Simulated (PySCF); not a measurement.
CrO3 (SMILES [O]=[Cr](=[O])=[O]), singlet, geometry from GFN2-xTB (such geometries of metal compounds can be far from the true shape).

Here is a job for PySCF.
```python
from pyscf import gto, scf, dft, solvent

mol = gto.M(
    atom='''
Cr    0.12707131   -0.10612278   -0.15324601
O    -1.15167588   -0.97261966    0.05067432
O    -0.20759183    1.29828977   -0.73909642
O     0.97805377   -0.00730177    1.14816015
''',
    basis='6-31g',
    verbose=4,
)

mf = dft.RKS(mol)
mf.xc = 'b3lyp'
mf = mf.PCM()
mf.with_solvent.method = 'IEF-PCM'
mf.with_solvent.eps = 7.4257
mf.with_solvent.r_probe = 0.5
mf.kernel()
```

### Question
Estimate the Mulliken (on the basis functions themselves) charges in atom order that B3LYP/6-31G, IEF-PCM(tetrahydrofuran) (PySCF) returns for this input.

### Answer
Cr1 1.19, O2 -0.40, O3 -0.40, O4 -0.40

### Question
What is the computed total energy (B3LYP/6-31G, IEF-PCM(tetrahydrofuran))?

### Answer
-1269.9860 Eh
